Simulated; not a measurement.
Neutral einsteinium: order these configurations by energy. All-electron calculation, scalar-relativistic Kohn-Sham, r2SCAN, spin-polarised, spherical densities, finite nucleus; meta-GGA in the generalised Kohn-Sham scheme; Fermi nuclear charge, rms radius of each element as measured or else 0.836 A^(1/3) + 0.57 fm. Program: a radial shooting solver on a logarithmic mesh with Libxc functionals. Open shells are filled with parallel spins first. [Rn] 5f10 6d1 7s2; [Rn] 5f10 7s2 7p1; [Rn] 5f11 6d1 7s1; [Rn] 5f11 7s1 7p1; [Rn] 5f11 7s2.

Answer. From the lowest, in eV above it: [Rn] 5f11 7s2 0.000; [Rn] 5f11 7s1 7p1 2.516; [Rn] 5f11 6d1 7s1 2.623; [Rn] 5f10 6d1 7s2 4.061; [Rn] 5f10 7s2 7p1 5.197.

Time and hardware: 5 timed runs behind this took 0.25 to 2.9 s of wall time each (median 0.26 s), on one thread (processor not recorded).
